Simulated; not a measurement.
Values are calculated unless marked as measured or tabulated.
Ac+, configuration [Rn] 6d1 7s1 (not the ground configuration). Level of theory: scalar-relativistic Kohn-Sham, PBEsol, spin-polarised, spherical densities, point nucleus; open shells are filled with parallel spins first (spin-orbit coupling, left out, can overturn this in heavy ions) (a radial shooting solver on a logarithmic mesh with Libxc functionals).

Radial electron density D(r) = 4 pi r^2 rho(r):

```
   r/bohr * D(r) (the largest magnitude, 171, reaches the edge; | marks zero)
  0.00275 |                   *
 0.003787 |                          *
 0.005215 |                                 *
 0.007124 |                                      *
 0.009811 |                                        *
  0.01351 |                                     *
  0.01861 |                                   *
  0.02542 |                                        *
    0.035 |                                                  *
  0.04821 |                                                      *
  0.06586 |                                              *
  0.09069 |                                             *
   0.1249 |                                                    *
   0.1706 |                                       *
    0.235 |                               *
   0.3236 |                                    *
   0.4421 |                      *
   0.6088 |           *
   0.8384 |        *
    1.145 |    *
    1.577 |  *
    2.172 |*
    2.968 |*
    4.087 *
    5.628 *
    7.689 *
    10.59 *
```

D(r) has 4 maxima, at r = 0.00913, 0.0445, 0.124, 0.308 bohr, and minima at 0.0182, 0.0785, 0.220 bohr, inside which lie 1.85, 10.89, 30.13 electrons.

Timing: the calculation behind this needed 0.4 s of wall time on one thread (processor not recorded).
